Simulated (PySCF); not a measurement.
## Spinor energies of Fr(57+) (francium, charge +57)

Start: [Ar] 3d10 4s2. Calculated with PySCF 2.14 in an even-tempered Gaussian basis (16 s from 9.6 bohr⁻², ratio 2.8; 13 p from 12 bohr⁻², ratio 2.8; 8 d from 22 bohr⁻², ratio 2.8; 4 f from 49 bohr⁻², ratio 3): generalised Hartree-Fock with the X2C-1e Hamiltonian and a Gaussian nucleus; one run each with spin-orbit coupling (SO) switched off, then screened by Boettger's factors.

| spinor shell | electrons | ε, spin-free (eV) | ε, screened SO (eV) | weight of nominal j (screened SO) | rms radius, screened SO (bohr) |
| --- | --- | --- | --- | --- | --- |
| 1s1/2 | 2 | -105126.6 | -105074.9 | 1.000 | 0.0166 |
| 2s1/2 | 2 | -22100.0 | -22084.6 | 1.000 | 0.0670 |
| 2p1/2 | 2 | -19232.2 | -21369.0 | 1.000 | 0.0564 |
| 3s1/2 | 2 | -7839.3 | -7835.0 | 1.000 | 0.169 |
| 3p1/2 | 2 | -7010.5 | -7521.6 | 1.000 | 0.160 |
| 3p3/2 | 4 | -7010.5 | -6817.7 | 1.000 | 0.177 |
| 3d3/2 | 4 | -6251.3 | -6339.4 | 1.000 | 0.153 |
| 3d5/2 | 6 | -6251.3 | -6191.5 | 1.000 | 0.157 |
| 4s1/2 | 2 | -3806.6 | -3805.7 | 1.000 | 0.348 |

Q: Where does 2p3/2 lie, and what is the 2p spin-orbit splitting (screened SO)?

A: At -18442.7 eV, 2926.4 eV above 2p1/2.

```tsv
quantity	spin-free	screened SO
E (hartree)	-21596.23979	-21650.68220
M_J	0	0
⟨J²⟩	0.000	0.000
⟨L²⟩	0.000	0.130
⟨S²⟩	0.000	0.130
```

Breit and QED terms are absent; they matter most for the inner s and p1/2 levels.

Densities and radii are taken from the X2C orbitals without a picture-change correction, which distorts them close to the nucleus.

Without spin-orbit coupling the j labels of p, d and f shells carry no meaning; the spin-free column gives the mean over the occupied spinors of each nl shell.
